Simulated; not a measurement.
Species: Tl3+. Configuration: [Xe] 4f14 5d10. Method: scalar-relativistic Kohn-Sham, PBE, spin-unpolarised, spherical densities, point nucleus; computed with a radial shooting solver on a logarithmic mesh with Libxc functionals.

Normalised radial functions P(r) = r R(r), r in bohr:

| r | 5p | 6s | 6p |
|---|---|---|---|
| 0.002421 | 0.0116 | 0.0612 | 0.0040 |
| 0.00382 | 0.0243 | 0.0764 | 0.0084 |
| 0.006027 | 0.0496 | 0.0859 | 0.0172 |
| 0.009433 | 0.0958 | 0.0787 | 0.0333 |
| 0.01488 | 0.1728 | 0.0388 | 0.0600 |
| 0.02348 | 0.2683 | -0.0408 | 0.0932 |
| 0.03675 | 0.3104 | -0.1214 | 0.1077 |
| 0.05799 | 0.1531 | -0.1007 | 0.0527 |
| 0.09149 | -0.2464 | 0.0843 | -0.0861 |
| 0.1444 | -0.4140 | 0.1776 | -0.1424 |
| 0.2259 | 0.1951 | -0.1141 | 0.0717 |
| 0.3565 | 0.6186 | -0.2223 | 0.2066 |
| 0.5624 | -0.3679 | 0.2897 | -0.1560 |
| 0.8803 | -1.1770 | 0.2623 | -0.3247 |
| 1.389 | -0.7018 | -0.5250 | 0.2094 |
| 2.191 | -0.1376 | -0.7717 | 0.6979 |
| 3.457 | -0.0069 | -0.3252 | 0.5037 |
| 5.411 | 0.0000 | -0.0369 | 0.1113 |
| 8.538 | 0.0000 | -0.0006 | 0.0048 |

5p: eigenvalue -105.46 eV, 3 radial nodes at r = 0.0704, 0.203, 0.495 bohr, <r> = 1.01 bohr, 90 % of the charge inside 1.45 bohr. 6s (empty): eigenvalue -35.016 eV, 5 radial nodes at r = 0.0190, 0.0766, 0.197, 0.445, 1.04 bohr, <r> = 2.18 bohr, 90 % of the charge inside 3.12 bohr. 6p (empty): eigenvalue -24.526 eV, 4 radial nodes at r = 0.0703, 0.202, 0.482, 1.21 bohr, <r> = 2.68 bohr, 90 % of the charge inside 3.85 bohr.

Cost: the calculation behind this took 0.21 s of wall time on one thread (processor not recorded).
